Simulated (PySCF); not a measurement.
These 3 structures share the formula C4H9B. Computed with PBE0-D3(BJ)/def2-SVP geometry optimisation, gas phase in PySCF 2.14.0. One conformer each; no zero-point energy, no entropy. No frequencies were run at this level. Point groups hold within 0.08 Å.

Question: Order them by energy at this level, lowest first, and give relative energies in kJ/mol.
A. `[BH2:1][CH:2]1[CH2:3][CH2:4][CH2:5]1` with H–B1–C2–C3 -37° and 146°, B1–C2–C3–C4 -148°, C2–C3–C4–C5 16°, C3–C4–C5–C2 -16°, B1–C2–C5–C4 147°
B. `[BH2:1][CH2:2][C:3](=[CH2:4])[CH3:5]` with H–B1–C2–C3 -16° and 167°, B1–C2–C3–C4 -111°
C. BMe2(vinyl) (`CB(C=C)C`)

Answer: C (0.0), B (95.1), A (112.8).

| SMILES | E (Eh) | E rel (kJ/mol) | dipole (D) | point group | A, B, C (MHz) |
| --- | --- | --- | --- | --- | --- |
| C=CB(C)C | -182.32384 | 0.0 | 0.33 | – | 7238, 3549, 2453 |
| BCC(=C)C | -182.28761 | 95.1 | 0.67 | C1 | 7437, 3849, 2909 |
| BC1CCC1 | -182.28089 | 112.8 | 0.76 | near Cs | 9916, 4273, 3324 |

Cost: 3 timed runs behind this (PBE0-D3(BJ)/def2-SVP geometry optimisation; inputs of 14 atoms) needed 49 s to 2.9 min of wall time each, on one thread of Arm Neoverse V1 or Intel Xeon at 2.7 GHz (where recorded). Some hosts were shared, so the times are rough.
